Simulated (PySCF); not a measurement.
**A ladder of Hamiltonians for Sg¹⁰⁴⁺ (seaborgium, charge +104)**

Occupied: 1s1/2. Hartree-Fock calculated with PySCF 2.14 in an uncontracted even-tempered set (15 s from 40 bohr⁻², ratio 2.7; 13 p from 49 bohr⁻², ratio 2.7), Gaussian nucleus throughout. NR is non-relativistic, sf-X2C the spin-free one-electron X2C Hamiltonian, X2C adds the bare one-electron spin-orbit term, X2C-SNSO screens it by Boettger's factors, DC is four-component Dirac-Coulomb, and the Gaunt and Breit terms are added at first order (total energies over the DC spinors, levels after relaxing the spinors in that mean field). QED terms are absent. Levels marked empty are virtual spinors of this ion.

```json
{"Hamiltonian": "NR", "E (hartree)": "-11167.7353", "E − E(DC) (hartree)": "2434.1677", "CPU seconds": "0.14"}
{"Hamiltonian": "sf-X2C", "E (hartree)": "-13589.7123", "E − E(DC) (hartree)": "12.1908", "CPU seconds": "0.08"}
{"Hamiltonian": "X2C", "E (hartree)": "-13589.7123", "E − E(DC) (hartree)": "12.1908", "CPU seconds": "0.08"}
{"Hamiltonian": "X2C-SNSO", "E (hartree)": "-13589.7123", "E − E(DC) (hartree)": "12.1908", "CPU seconds": "0.08"}
{"Hamiltonian": "DC", "E (hartree)": "-13601.9030", "E − E(DC) (hartree)": "0.0000", "CPU seconds": "1.6"}
{"Hamiltonian": "DC+Gaunt", "E (hartree)": "-13581.9171", "E − E(DC) (hartree)": "19.9860", "CPU seconds": "2.6"}
{"Hamiltonian": "DC+Breit", "E (hartree)": "-13581.9171", "E − E(DC) (hartree)": "19.9860", "CPU seconds": "24"}
```

```csv
level (eV),NR,sf-X2C,X2C,X2C-SNSO,DC,DC+Gaunt,DC+Breit
1s1/2,-151046.6,-183509.3,-183509.3,-183509.3,-183838.8,-183298.0,-183298.0
2s1/2 (empty),-37071.3,-47289.5,-47289.5,-47289.5,-47339.0,-47271.2,-47279.9
2p1/2 (empty),-36874.6,-40288.3,-47097.7,-47000.8,-47004.9,-46866.2,-46881.4
2p3/2 (empty),-36874.6,-40288.3,-38251.6,-38268.6,-38287.8,-38234.6,-38250.0
3s1/2 (empty),-16380.1,-19888.5,-19888.5,-19888.5,-19902.5,-19884.2,-19886.7
```

| interval (eV) | X2C | X2C-SNSO | DC | DC+Gaunt | DC+Breit |
| --- | --- | --- | --- | --- | --- |
| 2p3/2 − 2p1/2 | 8846 | 8732 | 8717 | 8632 | 8631 |

Weight of the small component: 1s1/2 0.180, 2s1/2 0.0462, 2p1/2 0.0463, 2p3/2 0.0376, 3s1/2 0.0196.

Koopmans' value for the highest occupied level at DC+Breit: 183298.0 eV, against an ionisation energy of 182833 ± 11 eV (theoretical estimate listed by NIST; NIST Atomic Spectra Database, ionization energies); the former lacks relaxation, correlation, QED and recoil.

The whole ladder took 29 s of wall time on 1 thread of Intel(R) Xeon(R) 6975P-C (shared host), launched as `OMP_NUM_THREADS=1 python relrun2.py TASK.json OUT` (a driver that calls PySCF for each Hamiltonian).

Dirac-Coulomb iterations, started from the X2C spinors:

```
with_ssss True, with_gaunt False, with_breit False
light speed = 137.03599967994
init E= -13225.7015219788
cycle= 1 E= -13601.9025464607  delta_E= -376  |g|= 7.73  |ddm|= 0.119
cycle= 2 E= -13601.9030333864  delta_E= -0.000487  |g|= 0.0107  |ddm|= 0.000299
cycle= 3 E= -13601.9030333915  delta_E= -5.15e-09  |g|= 2.41e-05  |ddm|= 1.3e-06
```
